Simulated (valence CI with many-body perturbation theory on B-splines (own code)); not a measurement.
# E1 line list for At V

Calculated by configuration interaction combined with many-body perturbation theory (CI+MBPT): three valence electrons over a frozen Dirac-Fock core [Xe] 4f14 5d10, radial functions for each j: 11 s, 11 p, 9 d, 7 f, 5 g, 2 h, 1 i, with the one-electron correlation potential Σ1 (screened to all orders), the two-electron term Σ2, the three-electron term Σ3, Breit, model QED; selected single and double excitations, second order for the rest, scaled by the run's own slope (own B-spline code, finite nucleus).

No measured spectrum was set against this ion. As an estimate, levels hold to about 250 cm⁻¹ or 0.2 % of their energy and the worst to 1 %, as in measured heavy ions of charge 2 to 7; those with d or f electrons hold less well. Core correlation moves these levels by up to 12000 cm⁻¹, and in measured spectra 5 to 20 % of such shifts remained as error; rates that hang on mixing are uncertain with them. The list stops below the first excitations out of the core.

Lines 1 to 50 of 56 in falling wavelength, among levels below 242040 cm⁻¹, chosen from the strongest by gf and those to the six lowest levels. Wavelengths and rates use the calculated energies, so an error of 400 cm⁻¹ moves a line at 647.3 nm by 2.6 % and its rate by three times that or more. Electric multipoles are in the length gauge, E1 and E2 with the static RPA response of the core. Weak lines are less certain than strong ones. Lines between different terms over intervals too small for the method are left out, as are lines whose strength nearly cancels. The highest levels of a list are the least certain.

Names give the largest LS component (configuration and term), which can be under half, so a name can repeat, a term be missing and a line seem to break the LS rules; names also repeat where a configuration has a term twice. Letters in brackets count levels of one name in rising energy.

| λ vac (nm) | Upper | Lower | A (s⁻¹) | S (a.u.) |
| --- | --- | --- | --- | --- |
| 647.3 | 5f 6s2 2F°_5/2 | 6s2 6d 2D_5/2 | 4.06e+05 | 3.26e-01 |
| 633.1 | 5f 6s2 2F°_7/2 | 6s2 6d 2D_5/2 | 6.66e+06 | 6.67e+00 |
| 462.0 | 6s2 7p 2P°_1/2 | 6s 6p2 2P_3/2 | 3.11e+06 | 3.03e-01 |
| 447.0 | 6s2 7p 2P°_1/2 | 6s 6p2 2S_1/2 | 3.62e+06 | 3.19e-01 |
| 404.2 | 5f 6s2 2F°_5/2 | 6s2 6d 2D_3/2 | 3.47e+07 | 6.79e+00 |
| 307.1 | 6s2 7p 2P°_3/2 | 6s 6p2 2P_3/2 | 7.57e+05 | 4.33e-02 |
| 302.3 | 5f 6s2 2F°_5/2 | 6s 6p2 4P_5/2 [b] | 3.50e+06 | 2.86e-01 |
| 300.4 | 6s2 7p 2P°_3/2 | 6s 6p2 2S_1/2 | 1.19e+07 | 6.35e-01 |
| 299.2 | 5f 6s2 2F°_7/2 | 6s 6p2 4P_5/2 [b] | 5.15e+07 | 5.45e+00 |
| 284.3 | 6s2 7p 2P°_1/2 | 6s2 7s 2S_1/2 | 3.10e+08 | 7.03e+00 |
| 231.5 | 6s2 7p 2P°_1/2 | 6s2 6d 2D_3/2 | 4.30e+08 | 5.26e+00 |
| 223.1 | 6s2 7p 2P°_3/2 | 6s2 6d 2D_5/2 | 3.05e+08 | 6.68e+00 |
| 217.0 | 6s2 7p 2P°_3/2 | 6s2 7s 2S_1/2 | 6.55e+08 | 1.32e+01 |
| 195.8 | 6p3 2P°_3/2 | 6s 6p2 2P_3/2 | 1.46e+06 | 2.16e-02 |
| 193.1 | 6p3 2P°_3/2 | 6s 6p2 2S_1/2 | 3.50e+04 | 4.97e-04 |
| 192.9 | 5f 6s2 2F°_5/2 | 6s 6p2 2D_3/2 | 8.86e+07 | 1.88e+00 |
| 184.8 | 6s2 7p 2P°_3/2 | 6s2 6d 2D_3/2 | 7.10e+07 | 8.84e-01 |
| 173.8 | 6s 6p2 4P_1/2 | 6s2 6p 2P°_3/2 | 4.79e+06 | 2.48e-02 |
| 162.8 | 6s2 7p 2P°_1/2 | 6s 6p2 2P_1/2 | 2.61e+05 | 1.11e-03 |
| 160.1 | 6s2 7p 2P°_3/2 | 6s 6p2 4P_5/2 [b] | 4.09e+08 | 3.32e+00 |
| 157.9 | 6p3 2P°_3/2 | 6s2 6d 2D_5/2 | 1.65e+06 | 1.28e-02 |
| 155.9 | 5f 6s2 2F°_5/2 | 6s 6p2 4P_5/2 [a] | 4.63e+06 | 5.19e-02 |
| 155.0 | 5f 6s2 2F°_7/2 | 6s 6p2 4P_5/2 [a] | 6.42e+07 | 9.45e-01 |
| 154.8 | 6p3 2P°_3/2 | 6s2 7s 2S_1/2 | 8.62e+06 | 6.31e-02 |
| 142.3 | 6s2 7p 2P°_1/2 | 6s 6p2 2D_3/2 | 2.69e+08 | 7.65e-01 |
| 138.3 | 6s2 7p 2P°_3/2 | 6s 6p2 2P_1/2 | 2.36e+06 | 1.23e-02 |
| 137.7 | 6p3 2P°_3/2 | 6s2 6d 2D_3/2 | 5.14e+06 | 2.65e-02 |
| 136.6 | 5f 6s2 2F°_5/2 | 6s 6p2 4P_3/2 | 7.28e+06 | 5.49e-02 |
| 123.5 | 6p3 2P°_3/2 | 6s 6p2 4P_5/2 [b] | 2.99e+07 | 1.11e-01 |
| 123.1 | 6s2 7p 2P°_3/2 | 6s 6p2 2D_3/2 | 3.56e+07 | 1.31e-01 |
| 122.3 | 6s 6p2 4P_3/2 | 6s2 6p 2P°_3/2 | 2.31e+07 | 8.36e-02 |
| 110.1 | 6s 6p2 4P_5/2 [a] | 6s2 6p 2P°_3/2 | 1.25e+08 | 4.95e-01 |
| 110.1 | 6p3 2P°_3/2 | 6s 6p2 2P_1/2 | 6.06e+07 | 1.60e-01 |
| 109.1 | 6s2 7p 2P°_1/2 | 6s 6p2 4P_3/2 | 1.42e+07 | 1.82e-02 |
| 106.9 | 6s2 7p 2P°_3/2 | 6s 6p2 4P_5/2 [a] | 1.17e+08 | 2.82e-01 |
| 106.6 | 6s 6p2 4P_1/2 | 6s2 6p 2P°_1/2 | 3.19e+08 | 3.81e-01 |
| 100.3 | 6p3 2P°_3/2 | 6s 6p2 2D_3/2 | 9.43e+07 | 1.88e-01 |
| 96.96 | 6s 6p2 2D_3/2 | 6s2 6p 2P°_3/2 | 2.90e+08 | 5.22e-01 |
| 89.27 | 6s 6p2 2P_1/2 | 6s2 6p 2P°_3/2 | 4.86e+08 | 3.41e-01 |
| 89.26 | 6p3 2P°_3/2 | 6s 6p2 4P_5/2 [a] | 1.18e+09 | 1.66e+00 |
| 86.28 | 6s2 7p 2P°_1/2 | 6s 6p2 4P_1/2 | 4.67e+06 | 2.96e-03 |
| 84.75 | 6s 6p2 4P_3/2 | 6s2 6p 2P°_1/2 | 7.95e+06 | 9.56e-03 |
| 82.57 | 6p3 2P°_3/2 | 6s 6p2 4P_3/2 | 5.41e+08 | 6.01e-01 |
| 82.04 | 6s 6p2 4P_5/2 [b] | 6s2 6p 2P°_3/2 | 2.27e+08 | 3.71e-01 |
| 78.86 | 6s2 7p 2P°_3/2 | 6s 6p2 4P_1/2 | 5.04e+06 | 4.88e-03 |
| 76.79 | 6s2 6d 2D_3/2 | 6s2 6p 2P°_3/2 | 4.90e+07 | 4.38e-02 |
| 72.33 | 6s2 7s 2S_1/2 | 6s2 6p 2P°_3/2 | 3.64e+09 | 1.36e+00 |
| 71.74 | 6s 6p2 2D_3/2 | 6s2 6p 2P°_1/2 | 1.56e+09 | 1.13e+00 |
| 71.67 | 6s2 6d 2D_5/2 | 6s2 6p 2P°_3/2 | 1.09e+10 | 1.19e+01 |
| 68.82 | 6p3 2P°_3/2 | 6s 6p2 4P_1/2 | 9.15e+08 | 5.89e-01 |

The run behind this took 2.3 min of wall time on one thread of Intel Xeon at 2.3 GHz. The host was shared, so the time is rough.
